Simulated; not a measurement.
Gas-phase electronic energies from the program, PBE0-D4/def2-TZVP geometries. CCSD(T)/CBS adds triple-zeta CCSD(T) − MP2 to the extrapolated MP2 energy (def2 sets, frozen cores). For Ge outer-core shells are correlated without core-valence functions, which leaves a few kJ/mol of doubt a bond. Scalar relativity is left out up to krypton. One conformer a species, not always the lowest.

`CN([SiH3])[SiH2]O` + `B[CH2][GeH3]` → `B[CH]([SiH3])[GeH3]` + `CN[SiH2]O`  (formal exchange of groups at the Si–N bond)

`CN([SiH3])[SiH2]O`:

Z-matrix (Å, degrees):
```
C
N 1 1.461
H 1 1.095 2 111.0
H 1 1.094 2 110.6 3 -118.7
H 1 1.096 2 112.4 3 120.6
Si 2 1.730 1 116.0 3 -47.9
Si 2 1.719 1 119.4 3 139.7
H 6 1.483 2 108.5 1 179.4
H 6 1.490 2 109.8 1 58.6
H 6 1.491 2 111.6 1 -59.9
O 7 1.648 2 116.0 1 84.5
H 7 1.477 2 108.4 1 -158.6
H 7 1.489 2 106.0 1 -36.3
H 11 0.958 7 118.2 2 -75.3
```

`B[CH2][GeH3]`:

Z-matrix (Å, degrees):
```
C
Ge 1 1.994
B 1 1.526 2 102.4
H 1 1.092 2 103.8 3 -121.8
H 1 1.092 2 104.0 3 121.9
H 2 1.537 1 107.1 3 -177.4
H 2 1.536 1 110.6 3 63.4
H 2 1.536 1 110.9 3 -58.2
H 3 1.199 1 120.6 2 88.2
H 3 1.199 1 120.6 2 -86.8
```

`B[CH]([SiH3])[GeH3]`:

Cartesian coordinates in Å:
```
B -1.346 0.013 -1.003
C -0.427 -0.499 0.106
Si -0.241 0.577 1.624
Ge 1.301 -0.412 -0.889
H -1.319 1.174 -1.310
H -2.054 -0.727 -1.624
H -0.571 -1.550 0.372
H 0.952 0.176 2.422
H -1.437 0.455 2.500
H -0.083 1.995 1.212
H 1.985 0.934 -0.611
H 1.072 -0.559 -2.404
H 2.168 -1.578 -0.395
```

`CN[SiH2]O`:

Cartesian coordinates in Å:
```
C 1.051 -0.046 -1.170
N 0.683 0.420 0.148
Si -0.605 -0.184 1.088
O -2.121 0.401 0.792
H 0.643 0.572 -1.980
H 0.678 -1.063 -1.312
H 2.138 -0.083 -1.290
H 1.066 1.323 0.381
H -0.357 0.205 2.493
H -0.610 -1.654 0.854
H -2.565 0.109 -0.005
```

```tsv
species	HF/CBS(def2) energy (Eh)
`CN([SiH3])[SiH2]O`	-750.50525
`B[CH2][GeH3]`	-2142.04820
`B[CH]([SiH3])[GeH3]`	-2432.16757
`CN[SiH2]O`	-460.36646
```

Question: Work out ΔE.

Answer: ΔE = (-2432.16757) + (-460.36646) − (-750.50525) − (-2142.04820) = 0.01942 Eh = +12.2 kcal/mol. CCSD(T)/CBS gives +9.4 kcal/mol.

Largest T1 diagnostic among the species: 0.012.

In def2-TZVPP, CCSD(T) changes the Hartree–Fock value by −2.2 kcal/mol (the triples alone add −0.3 kcal/mol) and MP2 changes it by −2.1 kcal/mol.

Wall times of runs on species here (10 to 14 atoms): PBE0-D4/def2-TZVPP single point (4 runs), 2.7 to 10 s each on 2 to 4 threads, plus one NVIDIA H100 GPU for one of the runs; PBE0-D4/def2-TZVP relaxation (4 runs), 19 s to 1.9 min each on 2 to 4 threads, plus one NVIDIA H100 GPU for one of the runs; PBE0-D4/def2-TZVP vibrational analysis (2 runs), 1.7 to 2.4 min each on 2 threads; CCSD(T)/def2-TZVPP single point (4 runs), 11 s to 5.7 min each on 2 to 4 threads, plus one NVIDIA H100 GPU for one of the runs. They ran on various AMD EPYC and Arm Neoverse processors. The hosts and some GPUs were shared, so the times are rough. The program was a development build.
